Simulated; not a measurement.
Reactions of Cl2FGeH3OSi (`F[Si](Cl)(Cl)[O][GeH3]`).

Computed with an electronic-structure code on PBE0-D4/def2-TZVP structures; ΔE is electronic, products minus reactants. CBS: MP2 limit from def2 TZ/QZ plus the TZ coupled-cluster correction, frozen cores. This one scheme is used for every species, atoms too. DFT in def2-TZVPP. Open shells (•) are unrestricted, without spin–orbit coupling. Spin–orbit coupling would lower the free atoms: a little for Cl, F, O, Si; clearly for Ge. Bonds to Ge, Se are less sure, by a few kJ/mol each and by 10 to 20 or more in all where they break to atoms, as the def2 sets lack core-valence functions. Scalar relativity is left out up to krypton. One conformer a species, not always the lowest.

| reaction | PBE0-D4 (kJ/mol) | PBE-D4 (kJ/mol) | CCSD(T)/CBS(def2) (kJ/mol) |
| --- | --- | --- | --- |
| `F[Si](Cl)(Cl)[O][GeH3]` + `BC(=C)SC` → `CS[Si](F)(Cl)Cl` + `BC(=C)[O][GeH3]` | 89 | 80 | 103 |
| `F[Si](Cl)(Cl)[O][GeH3]` → 2 Cl• + F• + Ge• + 3 H• + O• + Si• | 3109 | 3159 | 3175 |
| `F[Si](Cl)(Cl)[O][GeH3]` + `[GeH3][SeH]` → `[GeH3][Se][GeH3]` + `O[Si](F)(Cl)Cl` | -25 | -26 | -19 |
| `F[Si](Cl)(Cl)[O][GeH3]` + `OC(O)F` → `OC(F)[O][GeH3]` + `O[Si](F)(Cl)Cl` | 13 | 9 | 13 |
| `F[Si](Cl)(Cl)[O][GeH3]` + `CC=N` → `C/C=[N]\[GeH3]` + `O[Si](F)(Cl)Cl` | 50 | 46 | 53 |
| `F[Si](Cl)(Cl)[O][GeH3]` + `[CH3][AlH][CH3]` → `[CH3][AlH][CH2][GeH3]` + `O[Si](F)(Cl)Cl` | 43 | 41 | 45 |
| `F[Si](Cl)(Cl)[O][GeH3]` → `O[Si](F)(Cl)Cl` + `[GeH2]` | 215 | 203 | 215 |
| `F[Si](Cl)(Cl)[O][GeH3]` + `CC(=O)O` → `CC(=O)O[Si](F)(Cl)Cl` + `[OH][GeH3]` | 51 | 48 | 50 |
| `F[Si](Cl)(Cl)[O][GeH3]` + `CC(=O)C#N` → `N#C[Si](F)(Cl)Cl` + `CC(=O)[O][GeH3]` | 41 | 36 | 48 |
| `F[Si](Cl)(Cl)[O][GeH3]` + H₂ → `F[SiH](Cl)Cl` + `[OH][GeH3]` | 110 | 106 | 118 |

Largest T1 diagnostic: 0.015, for `CC(=O)C#N`.

Wall times of runs on species here (2 to 13 atoms): PBE-D4/def2-TZVPP single point (22 runs), 0.1 to 6.5 s each on 2 to 4 threads, plus one NVIDIA H100 GPU for 2 of the runs; PBE0-D4/def2-TZVP vibrational analysis (17 runs), 0.15 s to 3.2 min each on 2 to 4 threads, plus one NVIDIA H100 GPU for 3 of the runs. They ran on various AMD EPYC, Arm Neoverse and Intel Xeon processors (where recorded). Some hosts and some GPUs were shared, and the program was a development build.
